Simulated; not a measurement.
Species: Ne. Configuration: [Ne].

All-electron calculation, scalar-relativistic Kohn-Sham, exchange-only B88, spin-polarised, spherical densities, point nucleus. Program: a radial shooting solver on a logarithmic mesh with Libxc functionals.

Energy parts (eV):
part                 energy
total             -3503.122
kinetic            3510.505
electron-nucleus  -8474.913
Hartree            1790.620
exchange           -329.335

Orbitals (lengths in bohr, moments of r in powers of bohr; <r^-3> diverges for s and p1/2; r(90%) holds 90 % of the orbital's charge):
orbital,occ.,eigenvalue (eV),<r^-3>,r(90%),<r^2>
1s,2,-830.7797,-,0.283,0.03366
2s,2,-35.2899,-,1.45,0.9874
2p,6,-12.3580,11.31,1.75,1.317

The highest occupied level is 2p at -12.358 eV. The density falls to 0.001 e/bohr^3 at r = 3.00 bohr.

Run time: the calculation behind this took 0.06 s of wall time on one thread (processor not recorded).
